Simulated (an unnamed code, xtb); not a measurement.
## Ranking isomers of C3H2BrF3

3 gas-phase structures of C3H2BrF3, from a drawn sample of its isomers (lower ones may exist). Each was relaxed with GFN2-xTB:

A. `C=C(Br)C(F)(F)F`, a singlet
B. `FC(F)(F)/C=C/Br`, a singlet
C. `FC(F)(F)/C=C\Br`, a singlet

Question: Make a reasoned guess at their ranking by r2SCAN-D4/def2-SVP single-point energy.

Answer: Calculated order at r2SCAN-D4/def2-SVP: B (0.0), A (1.4), C (3.2) kcal/mol.

Energies above the lowest of each column, in kcal/mol; the last columns are at B3LYP-D3(BJ)/def2-SVP geometries:

```json
{"structure": "B", "GFN2-xTB": "0.0", "HF/STO-3G": "0.0", "r2SCAN-D4/def2-SVP": "0.0", "B3LYP-D3(BJ)/def2-SVP": "0.0", "CCSD(T)/def2-SVP + ΔMP2/def2-TZVPP": "0.0"}
{"structure": "A", "GFN2-xTB": "3.0", "HF/STO-3G": "1.7", "r2SCAN-D4/def2-SVP": "1.4", "B3LYP-D3(BJ)/def2-SVP": "1.6", "CCSD(T)/def2-SVP + ΔMP2/def2-TZVPP": "1.3"}
{"structure": "C", "GFN2-xTB": "3.0", "HF/STO-3G": "2.5", "r2SCAN-D4/def2-SVP": "3.2", "B3LYP-D3(BJ)/def2-SVP": "2.9", "CCSD(T)/def2-SVP + ΔMP2/def2-TZVPP": "3.3"}
```

Every level run on B puts it lowest or level with the lowest. C keeps a small imaginary mode. ΔMP2 is the change of the MP2 energy from the smaller to the larger basis.

Programs: unnamed code, xtb 6.7.1.

Wall time of the runs with 9 atoms in the input: unnamed code (15 runs), 0.44 to 38 s each. They ran on 2 threads of Intel Xeon Platinum 8375C (Ice Lake). Each time covers all that its run computed. The hosts were shared, so the times are rough. The unnamed code was a development build.
